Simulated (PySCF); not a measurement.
**A series of related molecules**

Method used: TDDFT CAM-B3LYP/def2-SVPD circular dichroism and optical rotation, one conformer, gas phase (PySCF 2.14.0). Geometry: GFN2-xTB.

Each molecule in one low-energy conformer. The parent is CO[C@@H]1C[C@@H](C)[S@]1=O.

The molecule is flexible and this is one conformer; a measurement averages over conformers.

(1) How does the specific rotation at 589.3 nm (origin-invariant length gauge) change along this series?
- CO[C@@H]1C[C@@H](C)[S@]1=O (base)
- CO[C@@H]1C[C@@H](C)[S@@]1=O (diastereomer)
- CO[C@@H]1C[C@H](C)[S@@]1=O (diastereomer)
- CO[C@H]1C[C@@H](C)[S@@]1=O (diastereomer)

## Answers

(1) 
| molecule | [α]589 (deg dm⁻¹ (g/mL)⁻¹) | S1 (eV) | R(S1), velocity form (10⁻⁴⁰ esu² cm²) |
| --- | --- | --- | --- |
| CO[C@@H]1C[C@@H](C)[S@]1=O | +249.9 | 5.15 | -1.0 |
| CO[C@@H]1C[C@@H](C)[S@@]1=O | +492.8 | 5.16 | -18.4 |
| CO[C@@H]1C[C@H](C)[S@@]1=O | +354.3 | 5.19 | -18.9 |
| CO[C@H]1C[C@@H](C)[S@@]1=O | -210.1 | 5.19 | +0.1 |

The specific rotation at 589.3 nm (origin-invariant length gauge) is lowest for CO[C@H]1C[C@@H](C)[S@@]1=O and highest for CO[C@@H]1C[C@@H](C)[S@@]1=O.

Time and hardware: 4 timed runs behind this (inputs of 18 atoms) took 2 to 2.3 min of wall time each, on one thread of Intel Xeon Platinum 8259CL. The hosts were shared, so the times are rough.
